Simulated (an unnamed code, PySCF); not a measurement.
Energy difference 2 R1 → P1, each structure at its B3LYP-D3(BJ)/def2-TZVP stationary point, reached from a drawn start (curvature not checked).
R1, Cl2Ni (SMILES [Cl][Ni][Cl]) (charge 0, multiplicity 3):
```json
[
 {"atom": "Ni", "x (Å)": "0.0000", "y (Å)": "0.0000", "z (Å)": "-0.0007"},
 {"atom": "Cl", "x (Å)": "2.0751", "y (Å)": "-0.0037", "z (Å)": "0.0085"},
 {"atom": "Cl", "x (Å)": "-2.0750", "y (Å)": "0.0036", "z (Å)": "-0.0079"}
]
```
P1, Cl4Ni2 (SMILES [Cl][Ni]1<-[Cl][Ni]([Cl])<-[Cl]1) (charge 0, multiplicity 5):
```xyz
6

Ni     1.582     0.002    -0.275
Ni    -1.583    -0.006    -0.269
Cl    -0.005     1.641    -0.338
Cl     0.004    -1.645    -0.318
Cl     3.494     0.014     0.593
Cl    -3.491    -0.007     0.607
```

| level | reaction energy (kcal/mol) | cost |
|---|---|---|
| HF/def2-SVP | -37.62 | - |
| HF/def2-QZVPP | -27.88 | - |
| SVWN5/def2-TZVPP | -34.75 | ×0.7 |
| PBE/def2-TZVPP | -24.35 | ×1 |
| PBE-D3(BJ)/def2-TZVPP | -27.55 | ×1 |
| PBE-D4/def2-TZVPP | -27.85 | ×1 |
| BLYP/def2-TZVPP | -17.81 | ×0.9 |
| BLYP-D3(BJ)/def2-TZVPP | -25.40 | ×0.9 |
| BLYP-D4/def2-TZVPP | -24.99 | ×0.9 |
| revPBE/def2-TZVPP | -19.70 | ×0.9 |
| revPBE-D3(BJ)/def2-TZVPP | -26.66 | ×0.9 |
| revPBE-D4/def2-TZVPP | -27.18 | ×0.9 |
| r2SCAN/def2-TZVPP | -32.06 | ×2 |
| r2SCAN-D3(BJ)/def2-TZVPP | -33.08 | ×2 |
| B97M-V/def2-TZVPP | -31.14 | ×4 |
| B3LYP/def2-TZVPP | -24.90 | ×2 |
| B3LYP-D3(BJ)/def2-TZVPP | -31.32 | ×2 |
| B3LYP-D4/def2-TZVPP | -30.65 | ×2 |
| PBE0/def2-TZVPP | -30.91 | ×3 |
| PBE0-D3(BJ)/def2-TZVPP | -34.09 | ×3 |
| PBE0-D4/def2-TZVPP | -34.02 | ×3 |
| BHLYP/def2-TZVPP | -30.75 | ×3 |
| BHLYP-D3(BJ)/def2-TZVPP | -36.51 | ×3 |
| BHLYP-D4/def2-TZVPP | -36.15 | ×3 |
| CAM-B3LYP/def2-TZVPP | -29.22 | ×2 |
| CAM-B3LYP-D3(BJ)/def2-TZVPP | -32.75 | ×2 |
| CAM-B3LYP-D4/def2-TZVPP | -32.53 | ×2 |
| wB97X-V/def2-TZVPP | -34.05 | ×4 |
| wB97M-V/def2-TZVPP | -34.12 | ×4 |
| B2PLYP/def2-TZVPP | -30.15 | ×3 |
| B2PLYP-D3(BJ)/def2-TZVPP | -33.67 | ×3 |
| B2PLYP-D4/def2-TZVPP | -32.65 | ×3 |
| MP2/def2-SVP | -44.06 | - |
| MP2/def2-TZVPP | -35.78 | ×3 |
| SCS-MP2/def2-SVP | -42.87 | - |
| SCS-MP2/def2-TZVPP | -34.12 | - |
| SCS-MP2/def2-QZVPP | -34.45 | - |
| CCSD/def2-SVP | -43.62 | - |
| CCSD(T)/def2-SVP | -44.46 | ×3 |
| MP2/CBS(def2-TZVPP, def2-QZVPP) + ΔCCSD(T)/def2-SVP | -37.10 | ×10 |

P less R. No zero-point or thermal terms; open shells are unrestricted; no spin–orbit coupling. One arrangement of each flexible species, with no search for the lowest. The spin states of the d-block species are the ones drawn and need not be the lowest.

Frozen-core correlation throughout. CBS: X⁻³ extrapolation of the correlation energy, Hartree–Fock from the larger set.

The values were computed with the unnamed code (Gaussian orbitals); PySCF for the D3/D4 terms. No computed number here is a measurement.

Costs are rough ratios of core time to PBE/def2-TZVPP (about 4 min over the structures, on one shared machine); a dash marks a level with no comparable run of its own.

The unnamed code is a program for electronic structure.
